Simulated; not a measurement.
Results of a calculation; reference values are marked as such.
Mn5+, 20 electrons, occupied as [Ar] 3d1.75 4s0.25 (fractional occupations, a model configuration). Code: a radial shooting solver on a logarithmic mesh with Libxc functionals. Model: non-relativistic Kohn-Sham, exchange-only B88, spin-unpolarised, spherical densities, point nucleus.

Local quantities along the radius. ELF = 1/(1 + alpha^2) is the electron localisation function; alpha = (tau - tau_W)/tau_unif compares the Pauli kinetic energy density with that of the uniform gas; r v_xc is r times the local exchange-correlation potential (hartree bohr); 4 pi r^2 rho is in e/bohr; -r V(r) is the screened charge that the Kohn-Sham potential presents (atomic units).

r (bohr)    ELF    alpha   r v_xc  4 pi r^2 rho  -r V(r)
0.002958  1.000  0.01525  -0.1002         1.004    24.79
0.003821  1.000  0.01616  -0.1168         1.604    24.71
0.004936  1.000  0.01743  -0.1377         2.531    24.62
0.006377  1.000  0.01921  -0.1634         3.930    24.49
0.008237  1.000  0.02179  -0.1947         5.975    24.33
0.01064   0.999  0.02565  -0.2321         8.843    24.12
0.01374   0.999  0.03170  -0.2758         12.64    23.86
0.01775   0.998  0.04169  -0.3248         17.28    23.52
0.02293   0.996  0.05939  -0.3773         22.33    23.10
0.02963   0.991  0.09356  -0.4295         26.85    22.57
0.03827   0.973   0.1663  -0.4758         29.58    21.94
0.04943   0.899   0.3353  -0.5100         29.47    21.17
0.06386   0.654   0.7280  -0.5288         26.78    20.26
0.08249   0.344    1.380  -0.5388         23.79    19.20
0.1066    0.291    1.561  -0.5696         23.81    18.00
0.1365    0.499    1.003  -0.6748         27.85    16.75
0.1764    0.755   0.5698  -0.7959         32.60    15.36
0.2278    0.836   0.4432  -0.8524         31.60    13.88
0.2943    0.714   0.6324  -0.8191         23.05    12.39
0.3802    0.240    1.780  -0.7243         13.59    10.92
0.4911    0.184    2.103  -0.6877         10.88    9.495
0.6344    0.653   0.7289  -0.9082         13.20    8.341
0.8195    0.833   0.4480  -0.9679         12.78    7.241
1.059     0.762   0.5584  -0.8702         7.865    6.398
1.367     0.403    1.216  -0.6740         3.017    5.854
1.766     0.061    3.937  -0.4879        0.8068    5.543
2.282     0.020    6.934  -0.3657        0.2126    5.380
2.947     0.045    4.614  -0.2793       0.05293    5.282
3.807     0.081    3.362  -0.2107      0.007058    5.211
4.918     0.041    4.808  -0.1478     0.0003366    5.148

On this mesh the ELF has minima near r = 0.094, 0.43, 2.3 bohr, which separate the shells, and maxima near 0.23 (0.84), 0.82 (0.83).

Self-consistent cycle (total energy in hartree, residual of the potential): 1: -1139.004403, 9e+00; 2: -1141.630395, 5e+00; 3: -1143.065032, 2e-01; 4: -1143.070475, 2e-01; 5: -1143.072689, 1e-02; 6: -1143.072713, 1e-03; 7: -1143.072713, 8e-05; 8: -1143.072713, 1e-06; 9: -1143.072713, 5e-07; 10: -1143.072713, 2e-07; 11: -1143.072713, 4e-07; 12: -1143.072713, 1e-08; 13: -1143.072713, 3e-09.

Run time: the calculation behind this took 0.08 s (wall time) on one thread of Intel Xeon Platinum 8488C. The host was shared with other jobs.
